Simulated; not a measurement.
Rn22+, configuration [Kr] 4d10 4f14 5s2 5p2. Calculated with a radial shooting solver on a logarithmic mesh with Libxc functionals: Dirac Kohn-Sham, PBE, spin-unpolarised, spherical densities, point nucleus; open shells are shared between the two j in proportion to 2j + 1.

Unscreened Slater integrals over Kohn-Sham orbitals (hartree). Large and small components are both included.

integral           value
F0(5p3/2,5p3/2)   1.1378
F2(5p3/2,5p3/2)  0.61537
F0(5p3/2,5p1/2)   1.1763
G2(5p3/2,5p1/2)  0.61277
F0(5p3/2,5s1/2)   1.1919
G1(5p3/2,5s1/2)  0.78327
F0(5p3/2,4f7/2)   1.3883
F2(5p3/2,4f7/2)  0.45603
G2(5p3/2,4f7/2)  0.14484
G4(5p3/2,4f7/2)  0.13404
F0(5p1/2,5p1/2)   1.2218
F0(5p1/2,5s1/2)   1.2400
G1(5p1/2,5s1/2)  0.85976
F0(5p1/2,4f7/2)   1.4709
G4(5p1/2,4f7/2)  0.16339
F0(5s1/2,5s1/2)   1.2594
F0(5s1/2,4f7/2)   1.5054
G3(5s1/2,4f7/2)  0.18653
F0(4f7/2,4f7/2)   2.2922
F2(4f7/2,4f7/2)   1.1791
F4(4f7/2,4f7/2)  0.76046
F6(4f7/2,4f7/2)  0.55344

Run time: the calculation behind this took 0.2 s (wall time) on one thread (processor not recorded).
